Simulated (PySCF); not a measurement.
CH6AlFGeO4

CH6AlFGeO4 is a molecule drawn to mimic a surface site (built as: Ge site whose three back bonds go to H, OAl(OH)2, OCH3; end group F), neutral, singlet. The structure, one conformer, was relaxed in the gas phase by PBE0-D3(BJ)/def2-SVP. No frequency run checks that it is a minimum.

SMILES: C[O][GeH]([F])[O][Al]([OH])[OH]

```
atom   x (Å)   y (Å)   z (Å)
 Ge1  -1.538   0.078   0.969
  O2  -0.282   1.243   0.668
 Al3   1.102   1.551  -0.267
  O4   1.857   0.250  -1.048
  O5   1.744   3.109  -0.418
  O6  -0.936  -1.563   1.056
  C7  -0.381  -2.220  -0.064
  F8  -2.572   0.170  -0.425
  H9  -2.319   0.391   2.235
 H10   2.638   0.332  -1.597
 H11   1.371   3.893  -0.013
 H12  -1.111  -2.305  -0.888
 H13  -0.098  -3.236   0.250
 H14   0.519  -1.707  -0.445
```

Shieldings: GIAO PBE0/pcSseg-1. Shifts are against computed references at the same level: C TMS (σ 184.4 ppm), H TMS (σ 31.27 ppm). Core levels by delta-SCF with SCAN, pcX-2 on the ionised atom and pcseg-1 elsewhere, spin-free X2C (2p3/2 is the spin-free 2p value less a third of a first-order spin-orbit splitting); from the vacuum level, for chosen atoms.

Give the NMR and core-level values of the distinct atoms.


```csv
atoms,bonded to,σ (ppm),δ (ppm),core level (eV)
Ge1,1 F + 2 O + 1 H,1371.7,-,-
O2,1 Al + 1 Ge,277.4,-,1s 537.59
Al3,3 O,477.5,-,2p3/2 81.18
O4,1 Al + 1 H,332.0,-,1s 538.39
O5,1 Al + 1 H,329.2,-,-
O6,1 C + 1 Ge,285.5,-,1s 537.90
C7,1 O + 3 H,131.1,53.3,-
F8,1 Ge,335.3,-,1s 691.30
H9,1 Ge,26.02,5.24,-
H10,1 O,30.12,1.14,-
H11,1 O,29.88,1.38,-
H12 H13 H14,1 C,27.21,4.05,-
```

Values are those of this one static structure, with the three H of a rotating XH3 group averaged; atoms that internal rotation interchanges would show their mean in an NMR spectrum.

Which of O2, O4, O6 holds its core electrons tightest, and by how much against the loosest?

O4 (bonded to 1 Al + 1 H), by 0.81 eV over O2 (bonded to 1 Al + 1 Ge).

By CAM-B3LYP/def2-SVPD (TDDFT singlets, Tamm-Dancoff triplets, ionisation by delta-SCF), where does absorption start, and what does vertical ionisation take?

The lowest singlet lies at 6.90 eV (f 0.005), the strongest of the first 6 at 7.86 eV (f 0.100), the lowest triplet at 6.66 eV; vertical ionisation takes 10.60 eV.

Shieldings and excitations lack spin-orbit coupling, which matters at and next to atoms heavier than Zn.

Cost: 3 timed runs behind this (inputs of 14 atoms) needed 60 s to 6.1 min of wall time each, on one thread of Intel Xeon Platinum 8259CL. Among them: PBE0/pcSseg-1 NMR shielding, 60 s; TDDFT CAM-B3LYP/def2-SVPD, 6.1 min. The times give a sense of scale, and aren't a controlled comparison. The hosts were shared with other jobs.
